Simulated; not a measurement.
Q: All-electron atom: Th2+ in [Hg] 5f2 6p5 6d1 (not the ground configuration). All-electron calculation, Dirac Kohn-Sham, AM05, spin-unpolarised, spherical densities, point nucleus; open shells are shared between the two j in proportion to 2j + 1. Program: a radial shooting solver on a logarithmic mesh with Libxc functionals. Some entries of the table are withheld. Estimate them.

orbital      occ.  eigenvalue (hartree)  <r^2> (bohr^2)  r(max) (bohr)
1s1/2           2             -4033.183       0.0002783       0.008440
2s1/2           2             -747.3256        0.004117        0.05018
2p1/2           2             -720.0706        0.002851        0.03602
2p3/2           4             -593.9850        0.004019        0.04470
3s1/2           2             -187.4226         0.02663         0.1415
3p1/2           2             -175.0660         0.02398         0.1312
3p3/2           4             -146.1890         0.03015         0.1485
3d3/2           4             -126.4907         0.02268         0.1144
3d5/2           6             -120.5634         0.02433         0.1190
4s1/2           2             -47.27000          0.1243         0.3155
4p1/2           2             -41.75143             (1)         0.3117
4p3/2           4             -34.30138             (2)         0.3457
4d3/2           4             -25.47172             (3)         0.3338
4d5/2           6             -24.09405             (4)         0.3438
4f5/2           6             -12.49882          0.1589         0.2939
4f7/2           8             -12.14761          0.1636         0.2983
5s1/2           2             -10.61297          0.5453         0.6606
5p1/2           2              -8.51250          0.5975         0.6817
5p3/2           4              -6.80238          0.7362         0.7543
5d3/2           4              -3.74437          0.9602         0.8233
5d5/2           6              -3.49535           1.023         0.8479
6s1/2           2              -2.03237           2.711          1.426
6p1/2     1.66667              -1.44280           3.427          1.566
6p3/2     3.33333              -1.16824           4.370          1.761
7s1/2           0              -0.52260           14.90          3.341
6d3/2         0.4              -0.51515           9.066          2.373
6d5/2         0.6              -0.49320           9.725          2.461
5f5/2    0.857143              -0.49245           3.489          1.176
5f7/2     1.14286              -0.47138           3.710          1.202
7p1/2           0              -0.38905           20.82          3.928
7p3/2           0              -0.34554           25.46          4.387

A: 
(1) 4p1/2 <r^2> (bohr^2): 0.1244
(2) 4p3/2 <r^2> (bohr^2): 0.1527
(3) 4d3/2 <r^2> (bohr^2): 0.1532
(4) 4d5/2 <r^2> (bohr^2): 0.1623

The run behind this needed 0.34 s of wall time on one thread (processor not recorded).
